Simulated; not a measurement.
A set of 12 reactions (group exchange), with CCSD(T)/CBS values in kJ/mol:

```json
{"reaction": "`C[S][Ga]([OH])[F]` + `BC(=C)O` → `[BH2][Ga]([OH])[F]` + `C=C(O)SC`", "ΔE": "139.9"}
{"reaction": "`CCCc1ccccc1` + `CC(C)CC(C)C` → `CCC(C(C)C)C(C)C` + `Cc1ccccc1`", "ΔE": "15.2"}
{"reaction": "`O[SiH]([GaH2])CF` + CH₄ → `C[SiH](O)[GaH2]` + `CF`", "ΔE": "-6.5"}
{"reaction": "`C[O][InH][NH2]` + `NC[SeH]` → `[NH2][InH][CH2][SeH]` + `CON`", "ΔE": "181.7"}
{"reaction": "`CCCCC(C)O` + `CC` → `CCCCC(O)CC` + CH₄", "ΔE": "-8.8"}
{"reaction": "`[CH3][Ge]([F])([Cl])[C]#N` + `C=CCN` → `C=C(C)CN` + `N#[C][GeH]([F])[Cl]`", "ΔE": "36.6"}
{"reaction": "`F/[C]([GaH2])=[CH]/[AlH2]` + `N=C[SiH3]` → `N=[C]([AlH2])[SiH3]` + `C=[C](F)[GaH2]`", "ΔE": "46.1"}
{"reaction": "`F/C=[C](/[AlH2])[SiH3]` + `CBO` → `OB[CH2][AlH2]` + `F/C=C/[SiH3]`", "ΔE": "9.6"}
{"reaction": "`CB([SiH3])Br` + `BF` → `FBB([SiH3])Br` + CH₄", "ΔE": "22.5"}
{"reaction": "`N[SiH](Cl)[AlH][OH]` + `O=CC(O)F` → `N[Si@@H](Cl)[C@H](O)F` + `O=[CH][AlH][OH]`", "ΔE": "34.5"}
{"reaction": "`F/C=[C](/[AlH2])[SiH3]` + `C#C[SiH](F)F` → `F[SiH](F)C#C[SiH3]` + `F/C=[CH]/[AlH2]`", "ΔE": "-23.8"}
{"reaction": "`C[O][InH][NH2]` + `FCC=C=S` → `C[O][InH][CH2]F` + `NC=C=S`", "ΔE": "110.6"}
```

Isolated molecules relaxed with PBE0-D4/def2-TZVP; ΔE leaves out vibrations. CBS: MP2 limit from def2 TZ/QZ plus the TZ coupled-cluster correction, frozen cores. This one scheme is used for every species. Double bonds are as drawn, so ΔE can hold a change between cis and trans. Functionals use def2-TZVPP. B3LYP here is the variant with VWN-RPA as its local correlation; programs differ in this. def2 core potentials past Kr. For Br, Ga, Ge, In, Se outer-core shells are correlated without core-valence functions, which leaves a few kJ/mol of doubt a bond. Scalar relativity is left out up to krypton. Each species was taken in one conformer, which may not be the lowest. Close contacts that the SMILES don't draw, and that count in the energies: H···Al 1.91 Å in `F/[C]([GaH2])=[CH]/[AlH2]`.

Give the mean, mean absolute and largest difference (level minus CCSD(T)/CBS, kJ/mol) for: PBE-D4, PBE0-D4, B3LYP-D4, ωB97M-V, PBE0, B3LYP, HF/def2-TZVPP, MP2/def2-TZVPP, SCS-MP2/def2-TZVPP, CCSD(T)/def2-TZVPP, HF/def2-QZVPP, SCS-MP2/def2-QZVPP, MP2/CBS(def2), CCSD/CBS(def2). (An estimate is asked.)

The calculation gave: 
```tsv
level	mean	mean absolute	largest
PBE-D4	-1.7	6.2	-17.6
PBE0-D4	-0.7	4.8	13.5
B3LYP-D4	-1.7	3.6	-12.6
ωB97M-V	-1.4	3.1	-7.7
PBE0	-0.5	5.9	14.1
B3LYP	-1.6	5.1	-13.6
HF/def2-TZVPP	1.2	7.8	17.9
MP2/def2-TZVPP	1.6	2.3	6.5
SCS-MP2/def2-TZVPP	0.4	2.2	4.7
CCSD(T)/def2-TZVPP	-0.3	1.6	-6.4
HF/def2-QZVPP	1.2	8.1	18.0
SCS-MP2/def2-QZVPP	0.6	2.9	4.9
MP2/CBS(def2)	1.9	3.1	9.9
CCSD/CBS(def2)	-0.2	1.3	-2.8
```

The largest T1 diagnostic in the set is 0.016, for `NC=C=S` (customary mark 0.02).

CCSD(T)/CBS is a level of theory with its own doubt, and the functionals carry their triple-zeta basis error, so these figures describe this set and don't rank the functionals.

Wall-clock times of runs on species here (4 to 29 atoms): PBE-D4/def2-TZVPP single point (44 runs), 0.3 to 13 s each on 2 to 5 threads, plus one NVIDIA H100 GPU for 6 of the runs; B3LYP-D4/def2-TZVPP single point (44 runs), 0.4 to 17 s each on 2 to 5 threads, plus one NVIDIA H100 GPU for 6 of the runs; wB97M-V/def2-TZVPP single point (44 runs), 0.9 to 36 s each on 2 to 5 threads, plus one NVIDIA H100 GPU for 6 of the runs; CCSD(T)/def2-QZVPP single point (5 runs), 4.8 s to 4.8 min each on 2 threads, plus one NVIDIA H100 GPU for one of the runs; PBE0-D4/def2-TZVP relaxation (44 runs), 0.85 s to 1.9 min each on 2 to 5 threads, plus one NVIDIA H100 GPU for 6 of the runs; PBE0-D4/def2-TZVP vibrational analysis (36 runs), 1.7 s to 6.5 min each on 2 to 4 threads, plus one NVIDIA H100 GPU for one of the runs. They ran on various AMD EPYC, Arm Neoverse and Intel Xeon processors (where recorded). Some hosts and some GPUs were shared with other jobs. The program was a development build.
